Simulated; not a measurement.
C18H12 (`c1ccc2cc3c(ccc4ccccc43)cc2c1`), relaxed with RKS PBE0-D4/def2-TZVP from a GFN2-xTB geometry. The force threshold is 0.005 eV/Å; the program also tests the step.

Total charge 0; spin multiplicity 1.

Start:

```xyz
30

C    -2.549   -3.202   -2.337
C    -3.430   -2.583   -1.430
C    -2.985   -1.598   -0.599
C    -1.634   -1.179   -0.630
C    -1.152   -0.171    0.212
C     0.169    0.245    0.187
C     1.056   -0.387   -0.738
C     2.425    0.019   -0.792
C     2.898    0.990    0.015
C     2.050    1.649    0.956
C     2.564    2.654    1.787
C     1.762    3.297    2.698
C     0.418    2.944    2.797
C    -0.105    1.961    1.991
C     0.687    1.287    1.052
C     0.587   -1.387   -1.576
C    -0.744   -1.806   -1.549
C    -1.241   -2.824   -2.396
H    -2.923   -3.981   -2.987
H    -4.463   -2.898   -1.400
H    -3.659   -1.120    0.099
H    -1.857    0.280    0.894
H     3.071   -0.477   -1.503
H     3.935    1.293   -0.031
H     3.609    2.917    1.698
H     2.167    4.070    3.334
H    -0.216    3.447    3.513
H    -1.150    1.713    2.095
H     1.271   -1.857   -2.270
H    -0.560   -3.296   -3.090
```

```csv
step,energy (eV),largest force (eV/Å),largest move (Å)
1,-18847.3418,0.202,0.000
2,-18847.3473,0.087,0.008
3,-18847.3480,0.007,0.004
4 (rejected),-18847.3480,0.019,0.003
5,-18847.3480,0.001,0.001
```

End:

```xyz
30

C    -2.551   -3.203   -2.339
C    -3.434   -2.581   -1.426
C    -2.987   -1.597   -0.595
C    -1.634   -1.178   -0.629
C    -1.149   -0.171    0.212
C     0.170    0.243    0.185
C     1.058   -0.390   -0.742
C     2.430    0.018   -0.794
C     2.901    0.987    0.013
C     2.051    1.649    0.957
C     2.562    2.656    1.789
C     1.759    3.299    2.700
C     0.413    2.946    2.798
C    -0.107    1.960    1.990
C     0.689    1.288    1.053
C     0.587   -1.388   -1.578
C    -0.744   -1.805   -1.549
C    -1.242   -2.825   -2.398
H    -2.921   -3.984   -2.992
H    -4.471   -2.893   -1.391
H    -3.663   -1.118    0.106
H    -1.851    0.285    0.900
H     3.083   -0.477   -1.505
H     3.942    1.288   -0.035
H     3.611    2.919    1.701
H     2.167    4.075    3.337
H    -0.229    3.447    3.514
H    -1.155    1.707    2.089
H     1.274   -1.858   -2.275
H    -0.561   -3.299   -3.097
```

Run time 14 s (10 threads of an AMD EPYC 7R13 on a shared host and a whole NVIDIA H100 80 GB); peak host memory 1.6 GiB.
